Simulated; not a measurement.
Gas-phase reaction R1 → P1 + P2, each structure at its B3LYP-D3(BJ)/def2-SVP stationary point, reached from a drawn start (curvature not checked).
R1, Cl2Fe (SMILES [Cl][Fe][Cl]) (charge 0, multiplicity 5, Z-matrix in Å and degrees):
```
Fe
Cl 1 2.1517
Cl 1 2.1517 2 179.99
```
P1, ClFe (SMILES [Cl][Fe]) (charge 0, multiplicity 6, Z-matrix in Å and degrees):
```
Fe
Cl 1 2.2000
```
P2: Cl atom, charge 0, multiplicity 2.

P less R. No zero-point or thermal terms; open shells are unrestricted; no spin–orbit coupling. The spin states of the d-block species are the ones drawn and need not be the lowest.

Frozen-core correlation throughout. CBS(a, b) extrapolates the correlation energy as X⁻³ and adds the Hartree–Fock energy of set b.

Codes used: unnamed code (Gaussian orbitals). Each number belongs to the level named beside it.

PBE/def2-TZVPP gives 114.56 kcal/mol for the reaction energy.

Problem. Where do these levels fall relative to PBE: r2SCAN/def2-TZVPP, B3LYP/def2-TZVPP, wB97M-V/def2-TZVPP, MP2/CBS(def2-TZVPP, def2-QZVPP), CCSD(T)/CBS(def2-TZVPP, def2-QZVPP).

Solution. r2SCAN/def2-TZVPP -2.81; B3LYP/def2-TZVPP -6.37; wB97M-V/def2-TZVPP -0.59; MP2/CBS(def2-TZVPP, def2-QZVPP) -1.89; CCSD(T)/CBS(def2-TZVPP, def2-QZVPP) -3.79 kcal/mol. 0 of 5 lie above PBE; the widest gap is to B3LYP/def2-TZVPP.

The program is a code for electronic structure.
